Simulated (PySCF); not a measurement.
H₃AlO₃, charge +1, doublet, at a GFN2-xTB geometry (such geometries of metal compounds can be far from the true shape) (a state made from the parent by changing its charge; the spin is typed, not shown lowest); PBE0/6-31G (PySCF).

A correct input:

PySCF was given this input:
```python
from pyscf import gto, scf, dft

mol = gto.Mole()
mol.atom = '''
    Al    0.000000   -0.000000   -0.000000
    O    -1.249260   -1.063120   -0.125058
    H    -1.976298   -1.681829   -0.197838
    O    -0.049204    1.426881   -0.817377
    H    -0.077840    2.257289   -1.293069
    O     1.298464   -0.363761    0.942435
    H     2.054137   -0.575460    1.490908
'''
mol.basis = '6-31g'
mol.charge = 1
mol.spin = 1
mol.verbose = 4
mol.build()

mf = dft.UKS(mol)
mf.xc = 'pbe0'
mf.kernel()
```

It converges to -469.21399 Eh.

Edit:
```diff
 mf = dft.UKS(mol)
-mf.xc = 'pbe0'
+mf.xc = '0.25*HF + PBE, PBE'
 mf.kernel()
```

Problem. What does the program do after this edit?

Solution. The exchange weights add up to more than one. The run ends without an error, but with the wrong result: -480.18903 Eh against -469.21399 Eh for the correct input (-10.98 Eh). Signs: functional in use 0.25*HF + PBE, PBE in place of pbe0.

Edit:
```diff
 mf = dft.UKS(mol)
-mf.xc = 'pbe0'
+mf.xc = '0.25*HF + 0.75*PBE + PBE'
 mf.kernel()
```

Problem. What does the program do after this edit?

Solution. The text has no comma between exchange and correlation. The run ends without an error, but with the wrong result: -514.84688 Eh against -469.21399 Eh for the correct input (-45.63 Eh). Signs: functional in use 0.25*HF + 0.75*PBE + PBE in place of pbe0; <S^2> 0.77 in place of 0.76.

Edit:
```diff
 mf = dft.UKS(mol)
-mf.xc = 'pbe0'
+mf = mf.define_xc_('0.25*HF + 0.75*PBE, PBE', xctype='GGA')
 mf.kernel()
```

Problem. Predict the outcome of the edited job.

Solution. The hybrid was given through define_xc_ with an HF term. The run ends without an error, but the exact-exchange term is dropped: -458.35485 Eh against -469.21399 Eh for the correct input.
